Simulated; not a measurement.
Values are calculated unless marked as measured or tabulated.
Sg+, configuration [Rn] 5f14 6d3 7s2.

Level of theory: scalar-relativistic Kohn-Sham, PBE, spin-unpolarised, spherical densities, point nucleus (a radial shooting solver on a logarithmic mesh with Libxc functionals).

Energy parts (hartree):
total: -40533.9548
kinetic: 51909.1587
electron-nucleus: -106471.9566
Hartree: 14643.8143
exchange-correlation: -614.9713

Orbitals (lengths in bohr, moments of r in powers of bohr; r(max) is where P^2 peaks; r(90%) holds 90 % of the orbital's charge):
| orbital | occ. | eigenvalue (hartree) | <r^4> | r(max) | r(90%) | <r^2> |
|---|---|---|---|---|---|---|
| 1s | 2 | -6120.385 | 8.657e-08 | 0.006025 | 0.0204 | 0.0001686 |
| 2s | 2 | -1213.497 | 0.00001096 | 0.03796 | 0.0716 | 0.002473 |
| 2p | 6 | -941.0442 | 0.00001217 | 0.03433 | 0.0734 | 0.002455 |
| 3s | 2 | -320.0185 | 0.0003880 | 0.1090 | 0.174 | 0.01599 |
| 3p | 6 | -246.8007 | 0.0005381 | 0.1161 | 0.189 | 0.01854 |
| 3d | 10 | -197.9994 | 0.0004272 | 0.09578 | 0.179 | 0.01569 |
| 4s | 2 | -88.53266 | 0.007362 | 0.2417 | 0.361 | 0.07189 |
| 4p | 6 | -64.83279 | 0.01138 | 0.2667 | 0.403 | 0.08873 |
| 4d | 10 | -46.23438 | 0.01388 | 0.2692 | 0.425 | 0.09570 |
| 4f | 14 | -28.17664 | 0.01323 | 0.2283 | 0.421 | 0.08820 |
| 5s | 2 | -21.72978 | 0.1127 | 0.4863 | 0.710 | 0.2847 |
| 5p | 6 | -14.00513 | 0.2007 | 0.5517 | 0.821 | 0.3768 |
| 5d | 10 | -7.43744 | 0.3660 | 0.6105 | 0.957 | 0.4965 |
| 6s | 2 | -3.69156 | 2.380 | 0.9948 | 1.52 | 1.293 |
| 6p | 6 | -1.81354 | 6.535 | 1.217 | 1.97 | 2.095 |
| 5f | 14 | -1.42822 | 1.441 | 0.7033 | 1.33 | 0.8807 |
| 7s | 2 | -0.52394 | 112.8 | 2.437 | 4.02 | 8.682 |
| 6d | 3 | -0.43390 | 52.78 | 1.702 | 3.32 | 5.449 |

The highest occupied level is 6d at -11.807 eV. For comparison, the ionisation energy in NIST's Atomic Spectra Database is 17.1 eV (semi-empirical). In exact Kohn-Sham theory the highest level is minus the ionisation energy, but local and semilocal functionals leave it too shallow, through self-interaction and a potential that decays too fast; potentials with the right tail come closer.

Beside tabulated values, note that spin-unpolarised runs miss the spin-polarisation part of the exchange energy of open shells, and scalar-relativistic runs lack spin-orbit coupling.

Run time: the run behind this took 0.36 s of wall time on one thread (processor not recorded).
